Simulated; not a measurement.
Problem. Species: Cf+. Configuration: [Rn] 5f9 6d1 7s1 (not the ground configuration). Method: scalar-relativistic Kohn-Sham, r2SCAN, spin-polarised, spherical densities, finite nucleus; open shells are filled with parallel spins first (spin-orbit coupling, left out, can overturn this in heavy ions); meta-GGA in the generalised Kohn-Sham scheme; Fermi nuclear charge, rms radius 5.84 fm (estimated from 0.836 A^(1/3) + 0.57 fm); computed with a radial shooting solver on a logarithmic mesh with Libxc functionals. Some entries of the table are withheld. Estimate them.

orbital  occ.  eigenvalue (hartree)  r(max) (bohr)  <1/r> (bohr^-1)
1s up       1             -4984.812       0.007210            138.0
1s down     1             -4984.812       0.007210            138.0
2s up       1             -957.1267        0.04368            32.60
2s down     1             -957.1258        0.04368            32.60
2p up       3             -776.4202        0.03806            26.21
2p down     3             -776.4191        0.03806            26.21
3s up       1             -247.4068         0.1241            11.95
3s down     1             -247.3712         0.1241            11.95
3p up       3             -197.8275         0.1285            10.17
3p down     3             -197.7897         0.1285            10.17
3d up       5             -158.7762         0.1055            9.352
3d down     5             -158.7470         0.1055            9.353
4s up       1             -65.93493         0.2756            5.230
4s down     1             -65.91811         0.2757            5.227
4p up       3             -49.73082         0.2975            4.528
4p down     3             -49.72047         0.2975            4.526
4d up       5             -34.78510         0.3001            4.083
4d down     5             -34.77167         0.3002            4.082
4f up       7             -19.51014         0.2581            3.740
4f down     7             -19.48065         0.2582            3.740
5s up       1             -15.41670         0.5654            2.390
5s down     1             -15.31819         0.5642            2.400
5p up       3             -10.30077         0.6307            2.044
5p down     3             -10.16531         0.6290            2.054
5d up       5              -5.23447         0.7040            1.719
5d down     5              -5.07324         0.7018            1.726
6s up       1              -2.53845          1.184            1.029
6s down     1              -2.41110          1.190            1.015
6p up       3              -1.30299            (1)           0.8010
6p down     3              -1.20835            (2)           0.7910
5f up       7              -0.60445         0.8626            1.179
5f down     2              -0.44848         0.8631            1.163
7s up       1              -0.40058          3.021           0.3660
6d up       1              -0.30504            (3)           0.4691
7s down     0              -0.29342          3.123           0.3510
6d down     0              -0.21561            (4)           0.4596

Solution. 
(1) 6p up r(max) (bohr): 1.426
(2) 6p down r(max) (bohr): 1.437
(3) 6d up r(max) (bohr): 2.108
(4) 6d down r(max) (bohr): 2.077

Run time: the run behind this took 0.73 s (wall time) on one thread (processor not recorded).
